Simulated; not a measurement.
The numbers below are computed, except where a source is named.
Coulomb parameter of the 5f shell of the plutonium ion Pu3+ in the model configuration [Rn] 5f3.5 7s1.5, as a second difference U = [E(n + 0.25) + E(n - 0.25) - 2 E(n)] / (0.25)^2 with all orbitals relaxed. "Bare": the charge of the atom changes with n. "Screened": the 7s shell takes up the change at fixed total charge, which measures U(5f,5f) + U(7s,7s) - 2 U(5f,7s). Code: a radial shooting solver on a logarithmic mesh with Libxc functionals. Model: Dirac Kohn-Sham, PBEsol, spin-unpolarised, spherical densities, finite nucleus; open shells are shared between the two j in proportion to 2j + 1; Fermi nuclear charge, rms radius 5.8948 fm. Estimate both.

Answer. U(bare) = 14.922 eV, U(screened by 7s) = 4.242 eV.

Time and hardware: 5 timed runs behind this took 0.18 s of wall time each, on one thread of Arm Neoverse V2. The hosts were shared with other jobs, which can slow a run.
